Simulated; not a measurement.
Total energies of Sn(vinyl)(NHEt)3 (C8H21N3Sn) from the program at PBE0-D4/def2-TZVP, gas phase (1 Eh = 27.2114 eV = 2625.5 kJ/mol). The reference geometry is relaxed at PBE-D4/def2-SVP.

```
atom    x (Å)    y (Å)    z (Å)
 Sn1   0.0800  -0.0128   0.0246
  C2   2.1569  -0.5909   0.0891
  C3   3.0630   0.0968  -0.6319
  H4   2.4755  -1.4523   0.7036
  H5   2.7677   0.9578  -1.2579
  H6   4.1365  -0.1697  -0.6315
  N7   0.1206   1.8715  -0.8236
  C8  -1.1072   2.4338  -1.3760
  C9  -2.1348   2.9259  -0.3499
 H10   0.6239   2.5544  -0.2432
 H11  -0.8435   3.2745  -2.0606
 H12  -1.5779   1.6537  -2.0125
 H13  -2.5061   2.0842   0.2741
 H14  -3.0161   3.3901  -0.8413
 H15  -1.6923   3.6836   0.3319
 N16  -0.9156  -0.2400   1.8354
 C17  -0.2186  -0.8500   2.9634
 C18   0.8592   0.0083   3.6380
 H19  -1.3677   0.6400   2.1171
 H20  -0.9719  -1.1523   3.7304
 H21   0.2361  -1.8073   2.6193
 H22   1.6687   0.2667   2.9217
 H23   1.3210  -0.5143   4.5028
 H24   0.4275   0.9611   4.0131
 N25  -1.1443  -1.0243  -1.2901
 C26  -0.6009  -1.6647  -2.4819
 C27   0.1788  -2.9644  -2.2473
 H28  -1.7770  -1.6469  -0.7719
 H29  -1.4367  -1.8678  -3.1938
 H30   0.0526  -0.9314  -3.0054
 H31   1.0711  -2.7822  -1.6111
 H32   0.5269  -3.4130  -3.2020
 H33  -0.4551  -3.7182  -1.7328
```

```
                 state                    geometry  energy (Eh)
      charge 0 singlet                   reference   -695.64660
      charge 1 doublet                   reference   -695.36509
      charge 1 doublet  relaxed at PBE-D4/def2-SVP   -695.38321
free Sn atom (triplet)                           –   -214.25870
 free C atom (triplet)                           –    -37.80537
 free H atom (doublet)                           –     -0.50104
 free N atom (quartet)                           –    -54.54382
```

In the def2 sets Sn takes a core potential; there is no spin–orbit coupling. Single mean-field runs in def2-TZVP are fitted with def2-universal-jkfit.

(1) Work out the vertical ionisation energy to the doublet.

(2) How much does the charge 1 doublet relax, and what is the adiabatic ionisation energy?

(3) What is the binding energy per atom against free atoms?

(1) E(charge 1 doublet) − E(charge 0 singlet) = -695.36509 − (-695.64660) = 0.28151 Eh = 7.66 eV. For comparison, −ε of the highest occupied level is 6.17 eV at this level, 1.49 eV less.

(2) Relaxation: -695.36509 − (-695.38321) = 0.01812 Eh = 0.49 eV. Adiabatic ionisation energy: 0.26339 Eh = 7.17 eV, without zero-point energy. 

(3) Atoms: 1 × (-214.25870) + 8 × (-37.80537) + 21 × (-0.50104) + 3 × (-54.54382) = -690.85496 Eh. Binding: -690.85496 − (-695.64660) = 4.79164 Eh = 130.39 eV, or 3.95 eV for each of 33 atoms (no zero-point energy, no counterpoise term).

Cost: 3 timed runs behind this (PBE0-D4/def2-TZVP single point; inputs of 33 atoms) took 4.8 to 11 s of wall time each, on one NVIDIA H100 GPU, with 2 threads of AMD EPYC 7R13. Launch command: `dft run in.yaml --threads 2 --pin off --events-out ev --progress --plain --max-ram 32768MiB --backend cuda --devices 0, --max-vram 18GiB`. The hosts and some GPUs were shared, and the program was a development build.
